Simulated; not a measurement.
Input:

Input:
```yaml
crystal:
  periodic: [false, false, false]
  atoms:
    - {symbol: C, position_ang: [-1.82901142, -1.93640087, 0.48760890]}
    - {symbol: C, position_ang: [-1.03158050, -0.75581155, 0.90830003]}
    - {symbol: C, position_ang: [-0.47040929, 0.20852508, -0.08366232]}
    - {symbol: C, position_ang: [0.12089340, 1.43969889, 0.61794064]}
    - {symbol: C, position_ang: [0.63397571, 2.52473335, -0.32380675]}
    - {symbol: C, position_ang: [0.52224161, -0.47799807, -1.05819095]}
    - {symbol: C, position_ang: [1.79356432, -1.00310000, -0.39755094]}
    - {symbol: H, position_ang: [-2.45505333, -2.31230990, 1.29911334]}
    - {symbol: H, position_ang: [-1.19488659, -2.77689496, 0.16547249]}
    - {symbol: H, position_ang: [-2.47714352, -1.70041445, -0.36271410]}
    - {symbol: H, position_ang: [-0.72939417, -0.67418601, 1.94587543]}
    - {symbol: H, position_ang: [-1.30198572, 0.55851900, -0.71575215]}
    - {symbol: H, position_ang: [-0.65469700, 1.86020755, 1.26405514]}
    - {symbol: H, position_ang: [0.92658727, 1.12127945, 1.28601800]}
    - {symbol: H, position_ang: [1.48974690, 2.18529705, -0.90970563]}
    - {symbol: H, position_ang: [-0.14378497, 2.83665564, -1.02559966]}
    - {symbol: H, position_ang: [0.94976111, 3.40776463, 0.23459545]}
    - {symbol: H, position_ang: [0.00062937, -1.30471726, -1.54700008]}
    - {symbol: H, position_ang: [0.78169815, 0.22397992, -1.85446633]}
    - {symbol: H, position_ang: [2.39182344, -0.19524303, 0.02752492]}
    - {symbol: H, position_ang: [1.55934576, -1.69971913, 0.41017980]}
    - {symbol: H, position_ang: [2.41931012, -1.52809949, -1.12142835]}
basis:
  gaussian:
    orbitals: STO-3G
hamiltonian:
  xc: {name: PBE0}
magnetization: {spin_polarized: true, initial_magnetization: 1}
```

Task: What final total energy does it print?

Result: -272.13415 Eh (PBE0/STO-3G). The basis has 50 functions.

It need not be the lowest isomer of its formula.
